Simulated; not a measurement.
The numbers below are computed, except where a source is named.
Ds I, 110 electrons, occupied as [Rn] 5f14 6d9 7s1 (a chosen configuration; the ground configuration is not known).

Code: a radial shooting solver on a logarithmic mesh with Libxc functionals. Model: scalar-relativistic Kohn-Sham, r2SCAN, spin-polarised, spherical densities, finite nucleus; open shells are filled with parallel spins first (spin-orbit coupling, left out, can overturn this in heavy ions); meta-GGA in the generalised Kohn-Sham scheme; Fermi nuclear charge, rms radius 6.05 fm (estimated from 0.836 A^(1/3) + 0.57 fm).

Energy parts (eV):
total: -1215806.07
kinetic: 1584237.65
electron-nucleus: -3218215.86
Hartree: 436100.21
exchange-correlation: -17928.06

Orbitals (lengths in bohr, moments of r in powers of bohr; r(max) is where P^2 peaks; r(90%) holds 90 % of the orbital's charge):
orbital  occ.  eigenvalue (eV)      <r^2>    r(max)  r(90%)   <1/r>
1s up       1        -183101.6  0.0001500  0.005533  0.0193   178.5
1s down     1        -183101.6  0.0001500  0.005533  0.0193   178.5
2s up       1        -36979.80   0.002184   0.03554  0.0674   42.19
2s down     1        -36979.75   0.002184   0.03554  0.0674   42.19
2p up       3        -28144.63   0.002233   0.03264  0.0700   30.61
2p down     3        -28144.59   0.002233   0.03264  0.0700   30.61
3s up       1        -9873.663    0.01417    0.1026   0.164   15.11
3s down     1        -9873.647    0.01417    0.1026   0.164   15.11
3p up       3        -7504.730    0.01679    0.1105   0.180   11.97
3p down     3        -7504.714    0.01679    0.1105   0.180   11.97
3d up       5        -6005.180    0.01432   0.09155   0.171   10.80
3d down     5        -6005.147    0.01432   0.09155   0.171   10.80
4s up       1        -2793.915    0.06340    0.2274   0.339   6.605
4s down     1        -2793.870    0.06340    0.2274   0.339   6.605
4p up       3        -2025.377    0.07935    0.2528   0.381   5.433
4p down     3        -2025.339    0.07935    0.2528   0.381   5.433
4d up       5        -1451.960    0.08570    0.2556   0.402   4.863
4d down     5        -1451.912    0.08570    0.2556   0.402   4.863
4f up       7        -912.1636    0.07806    0.2162   0.396   4.502
4f down     7        -912.1164    0.07806    0.2162   0.396   4.502
5s up       1        -706.3445     0.2484    0.4557   0.663   3.100
5s down     1        -706.2385     0.2484    0.4557   0.663   3.100
5p up       3        -454.1318     0.3301    0.5190   0.767   2.559
5p down     3        -454.0387     0.3301    0.5190   0.767   2.559
5d up       5        -247.0622     0.4267    0.5713   0.885   2.184
5d down     5        -246.9652     0.4267    0.5713   0.885   2.184
5f up       7         -56.5314     0.6617    0.6386    1.14   1.730
5f down     7         -56.3774     0.6597    0.6385    1.14   1.731
6s up       1        -119.7686      1.070    0.9136    1.38   1.391
6s down     1        -119.5194      1.067    0.9134    1.38   1.393
6p up       3         -54.1604      1.719     1.111    1.77   1.060
6p down     3         -53.5880      1.697     1.110    1.76   1.066
6d up       5          -6.3708      4.420     1.496    3.00  0.6749
6d down     4          -5.1457      4.435     1.480    3.01  0.6807
7s up       1          -8.8862      7.690     2.220    3.82  0.4881
7s down     0          -7.1178      8.203     2.234    3.98  0.4769

The highest occupied level is 6d down at -5.146 eV. The configuration is held as typed, so some empty levels lie below it. The density falls to 0.001 e/bohr^3 at r = 4.40 bohr.

The calculation behind this took 0.32 s of wall time on one thread (processor not recorded).
